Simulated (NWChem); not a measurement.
Molecule: C3H11AlO; SMILES of its parts O.[CH3][Al]([CH3])[CH3]

```xyz
16

Al     0.0282    -0.0571    -0.2407
C      2.0138    -0.0798    -0.2347
H      2.3944    -0.1182    -1.2712
H      2.4438    -0.9640     0.2700
H      2.4714     0.8174     0.2196
C     -0.9138    -1.7082    -0.7674
H     -0.4804    -2.6120    -0.3058
H     -0.8597    -1.8594    -1.8603
H     -1.9863    -1.6886    -0.5080
C     -0.8601     1.6800    -0.6106
H     -0.3558     2.5488    -0.1505
H     -1.9206     1.7086    -0.3006
H     -0.8656     1.8777    -1.6977
O     -0.2163    -0.0183     1.8097
H     -0.6762     0.7841     2.0906
H      0.6377    -0.0202     2.2624
```
Atoms are numbered in this order, from 1.

Computed with NWChem. Pople sets run with spherical d functions. STO-3G and 3-21G are far too small for this property and stand as cheap habits. All runs use the structure optimised with PBE0/def2-SVP. Field at 589 nm.

### Question
Among these, which level gives the lowest value of “isotropic polarisability (bohr³)”?
A) B3LYP/def2-SVPD
B) B3LYP/def2-SVP
C) B3LYP/6-31G*
D) B3LYP/STO-3G

### Answer
D, B3LYP/STO-3G. Values: B3LYP/STO-3G 30.8; B3LYP/6-31G* 60.7; B3LYP/def2-SVP 63.9; B3LYP/def2-SVPD 77.4
